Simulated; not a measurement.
Initial-state core-level shifts of the berkelium ion Bk3+ when its valence configuration changes from [Rn] 5f8. All-electron calculation, scalar-relativistic Kohn-Sham, PBE, spin-polarised, spherical densities, point nucleus; open shells are filled with parallel spins first (spin-orbit coupling, left out, can overturn this in heavy ions). Program: a radial shooting solver on a logarithmic mesh with Libxc functionals. Shifts are changes of the shell-averaged eigenvalues in eV (positive: less bound).

\begin{tabular}{lrrrr}
valence & 3p & 5p & 5d & 6s \\ \hline
5f7 6d1 & -6.009 & -5.628 & -5.318 & -3.507 \\
5f7 7s1 & -8.063 & -7.658 & -7.365 & -5.537 \\
5f6.5 6d0.5 7s1 & -11.425 & -10.771 & -10.306 & -7.444 \\
5f7.5 7p0.5 & -4.687 & -4.507 & -4.368 & -3.491 \\
5f7.5 6d0.5 & -2.960 & -2.786 & -2.638 & -1.759 \\
5f6 6d1 7s1 & -14.860 & -13.924 & -13.275 & -9.337 \\
5f7 7p1 & -9.536 & -9.131 & -8.836 & -7.001 \\
5f6 6d1 7p1 & -16.331 & -15.391 & -14.737 & -10.783 \\
5f6 7s1 7p1 & -18.528 & -17.538 & -16.894 & -12.865 \\
\end{tabular}

Timing: 10 timed runs behind this needed 0.38 to 0.39 s of wall time each (median 0.39 s), on one thread (processor not recorded).
